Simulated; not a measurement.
Results of a calculation; reference values are marked as such.
Charge is removed step by step from the 5d level of At3+, starting from [Hg] 6p2. Level of theory: scalar-relativistic Kohn-Sham, SCAN, spin-unpolarised, spherical densities, finite nucleus; meta-GGA in the generalised Kohn-Sham scheme; Fermi nuclear charge, rms radius 5.5391 fm (a radial shooting solver on a logarithmic mesh with Libxc functionals).

| removed (e) | E - E(0) (eV) | eigenvalue (eV) | E minus straight line (eV) |
|---|---|---|---|
| 0 | 0.000 | -70.475 | 0.000 |
| 0.1 | 7.122 | -72.138 | -0.765 |
| 0.2 | 14.417 | -73.810 | -1.357 |
| 0.3 | 21.881 | -75.492 | -1.780 |
| 0.4 | 29.507 | -77.182 | -2.041 |
| 0.5 | 37.306 | -78.881 | -2.130 |
| 0.6 | 45.275 | -80.590 | -2.048 |
| 0.7 | 53.415 | -82.306 | -1.794 |
| 0.8 | 61.733 | -84.032 | -1.364 |
| 0.9 | 70.215 | -85.766 | -0.769 |
| 1 | 78.871 | -87.508 | 0.000 |

Removing the whole electron costs 78.871 eV by Delta-SCF, against 70.475 eV from minus the eigenvalue at the starting occupation. Slater's transition state (half an electron removed) gives 78.881 eV. Integrating minus the eigenvalue over the occupation (Janak's theorem) gives 78.918 eV. In this scalar-relativistic scheme the density is built from large components alone, so the theorem holds only approximately. The mean slope of the eigenvalue, de/dn, is 17.0 eV per electron.

Cost: 11 timed runs behind this took 0.13 s of wall time each, on one thread (processor not recorded).
